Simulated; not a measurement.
Basis-set extrapolation for `NC1=C[SiH]1[SiH3]` (PBE0-D4/def2-TZVP geometry, frozen core). Multiplicity 1, RHF reference.

```csv
,def2-TZVPP,def2-QZVPP
HF,-712.126734,-712.150582
MP2 correlation,-0.769301,-0.822444
CCSD(T) correlation,-0.856523,not run
```

Energies in hartree. Use E(X) = E(∞) + A·exp(−7.88·√X) for Hartree–Fock and E(X) = E(∞) + B·X^(−2.97) for correlation, with X = 3 and 4, and add CCSD(T) minus MP2 of the smaller set to the MP2 limit.

What is the CCSD(T) energy at the basis-set limit?

HF limit: -712.150582 + (-0.023848) × 0.13774 = -712.15387. MP2 limit: -0.822444 + (-0.053143) × 0.74074 = -0.86181. Higher-order term: -0.856523 − (-0.769301) = -0.08722. Total: -713.10290 hartree, 314.1 kJ/mol below CCSD(T)/def2-TZVPP.

Wall times of runs on this molecule (12 atoms): PBE0-D4/def2-TZVPP single point, 3.5 s; CCSD(T)/def2-TZVPP single point, 2.6 min. They ran on 4 threads of Arm Neoverse V1. The hosts were shared, so the times are rough. The program was a development build.
